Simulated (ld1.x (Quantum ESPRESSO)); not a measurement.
## Configuration tests for terbium (PAW)

| Quantity | Value |
| --- | --- |
| Element | Tb (Z = 65) |
| Generator | ld1.x (Quantum ESPRESSO) 7.5 |
| Type | PAW |
| Functional | PBE |
| Relativity | non-relativistic |
| Frozen core | [Kr] |
| Valence charge | 29 |
| Reference configuration | 4d10 4f9 5s2 5p6 5d0 6s1.5 6p0.5 |
| Partial waves | 5s (bound): rcut 2.20, rcutus 2.60 bohr; 6s (bound): rcut 2.20, rcutus 2.60 bohr; 5p (bound): rcut 2.20, rcutus 2.85 bohr; 6p (bound): rcut 2.20, rcutus 2.85 bohr; 4d (bound): rcut 1.05, rcutus 1.15 bohr; 5d (bound, empty): rcut 1.05, rcutus 1.15 bohr; 4f (bound): rcut 0.55, rcutus 0.65 bohr; 4f channel at 3.5 Ry: rcut 0.55, rcutus 0.65 bohr |
| Local potential | all-electron potential smoothed inside 1.30 bohr (lloc = -1) |
| Core correction | Bessel-smoothed model core inside 0.45 bohr |
| Augmentation charge | BESSEL, radius 0.40 bohr |

Energies are relative to the spin-unpolarised reference configuration 4d10 4f9 5s2 5p6 5d0 6s1.5 6p0.5; without spin polarisation the order of configurations can differ from experiment. Not all tests gave a result: test run stopped at test 5 of 7 (negative rho), 1 before it not solved. Left out of the table: 4d10 4f8 5s2 5p6 5d0 6s0 6p0 (solver errors, printed error -8648 eV).

Its overlap operator is not positive definite in a basis up to 400 Ry (lowest eigenvalue s -0.07, p -0.65), so the file is unfit for use: the generalised eigenproblem breaks down once the basis is large enough, and its test numbers describe a broken file.

| valence configuration | charge | ΔE all-electron (eV) | error AE − PS (meV) |
| --- | --- | --- | --- |
| 4d10 4f9 5s2 5p6 5d0 6s2 6p0 | 0 | -1.076 | -0.7 |
| 4d10 4f9 5s2 5p6 5d0 6s1 6p0 | +1 | 4.695 | -6.7 |
| 4d10 4f9 5s2 5p6 5d0 6s0 6p0 | +2 | 15.471 | -87 |

Levels in the configuration 4d10 4f9 5s2 5p6 5d0 6s2 6p0:

```
level  all-electron (eV)  pseudo (eV)
   4d           -148.905     -148.844
   4f             -6.747       -6.681
   5s            -41.088      -41.043
   5p            -24.024      -24.012
   6s             -3.465       -3.458
```

The ghost test of this file was not conclusive.

The run behind this took 2.6 s of wall time on one thread (processor not recorded).
